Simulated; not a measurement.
Values are calculated unless marked as measured or tabulated.
P4+, 11 electrons, occupied as [He] 2s2 2p5.75 3s1 4s0.25 (fractional occupations, a model configuration).

Code: a radial shooting solver on a logarithmic mesh with Libxc functionals. Model: non-relativistic Kohn-Sham, LDA (Slater exchange, Perdew-Zunger correlation), spin-polarised, spherical densities, point nucleus; open shells are filled with parallel spins first.

Energy parts (eV):
total: -9100.375
kinetic: 9083.015
electron-nucleus: -21010.553
Hartree: 3374.259
exchange-correlation: -547.096

Orbitals (lengths in bohr, moments of r in powers of bohr; <r^-3> diverges for s and p1/2; r(max) is where P^2 peaks; r(90%) holds 90 % of the orbital's charge):
[
 {"orbital": "1s up", "occ.": "1", "eigenvalue (eV)": "-2139.358", "r(90%)": "0.186", "<r^-3>": "-", "r(max)": "0.06823", "<r^2>": "0.01462"},
 {"orbital": "1s down", "occ.": "1", "eigenvalue (eV)": "-2138.555", "r(90%)": "0.186", "<r^-3>": "-", "r(max)": "0.06823", "<r^2>": "0.01462"},
 {"orbital": "2s up", "occ.": "1", "eigenvalue (eV)": "-236.2537", "r(90%)": "0.812", "<r^-3>": "-", "r(max)": "0.4192", "<r^2>": "0.3188"},
 {"orbital": "2s down", "occ.": "1", "eigenvalue (eV)": "-235.0990", "r(90%)": "0.811", "<r^-3>": "-", "r(max)": "0.4195", "<r^2>": "0.3183"},
 {"orbital": "2p up", "occ.": "3", "eigenvalue (eV)": "-189.2029", "r(90%)": "0.796", "<r^-3>": "64.74", "r(max)": "0.3506", "<r^2>": "0.2846"},
 {"orbital": "2p down", "occ.": "2.75", "eigenvalue (eV)": "-187.9503", "r(90%)": "0.795", "<r^-3>": "64.71", "r(max)": "0.3509", "<r^2>": "0.2840"},
 {"orbital": "3s up", "occ.": "1", "eigenvalue (eV)": "-62.1222", "r(90%)": "2.30", "<r^-3>": "-", "r(max)": "1.403", "<r^2>": "2.790"},
 {"orbital": "3s down", "occ.": "0", "eigenvalue (eV)": "-58.8356", "r(90%)": "2.32", "<r^-3>": "-", "r(max)": "1.396", "<r^2>": "2.820"},
 {"orbital": "3p up", "occ.": "0", "eigenvalue (eV)": "-51.2994", "r(90%)": "2.50", "<r^-3>": "8.297", "r(max)": "1.485", "<r^2>": "3.222"},
 {"orbital": "3p down", "occ.": "0", "eigenvalue (eV)": "-48.0969", "r(90%)": "2.54", "<r^-3>": "8.262", "r(max)": "1.481", "<r^2>": "3.297"},
 {"orbital": "3d up", "occ.": "0", "eigenvalue (eV)": "-36.4886", "r(90%)": "2.85", "<r^-3>": "0.5807", "r(max)": "1.550", "<r^2>": "3.977"},
 {"orbital": "3d down", "occ.": "0", "eigenvalue (eV)": "-33.5812", "r(90%)": "2.95", "<r^-3>": "0.5751", "r(max)": "1.553", "<r^2>": "4.196"},
 {"orbital": "4s up", "occ.": "0.25", "eigenvalue (eV)": "-27.3428", "r(90%)": "4.68", "<r^-3>": "-", "r(max)": "3.221", "<r^2>": "12.25"},
 {"orbital": "4s down", "occ.": "0", "eigenvalue (eV)": "-25.9471", "r(90%)": "4.82", "<r^-3>": "-", "r(max)": "3.291", "<r^2>": "12.94"},
 {"orbital": "4f up", "occ.": "0", "eigenvalue (eV)": "-17.1746", "r(90%)": "5.33", "<r^-3>": "0.04628", "r(max)": "3.268", "<r^2>": "15.02"},
 {"orbital": "4f down", "occ.": "0", "eigenvalue (eV)": "-15.9001", "r(90%)": "5.72", "<r^-3>": "0.03729", "r(max)": "3.523", "<r^2>": "17.34"},
 {"orbital": "5s up", "occ.": "0", "eigenvalue (eV)": "-14.8118", "r(90%)": "7.92", "<r^-3>": "-", "r(max)": "5.836", "<r^2>": "36.19"},
 {"orbital": "5s down", "occ.": "0", "eigenvalue (eV)": "-14.3261", "r(90%)": "8.14", "<r^-3>": "-", "r(max)": "6.011", "<r^2>": "38.28"}
]

The highest occupied level is 4s up at -27.343 eV. The configuration is held as typed, so some empty levels lie below it. The electron density at the nucleus is 2175 e/bohr^3. The spin density at the nucleus is 11.53 e/bohr^3 (1s -0.13, 2s 0.10, 3s 10.75, 4s 0.81), a Fermi contact field of 605 T. Summed over all electrons, <r^2> = 8.154 bohr^2, which gives a Langevin (diamagnetic) susceptibility term of -6.46 x 10^-6 cm^3/mol.

The run behind this needed 0.1 s on one thread (processor not recorded).
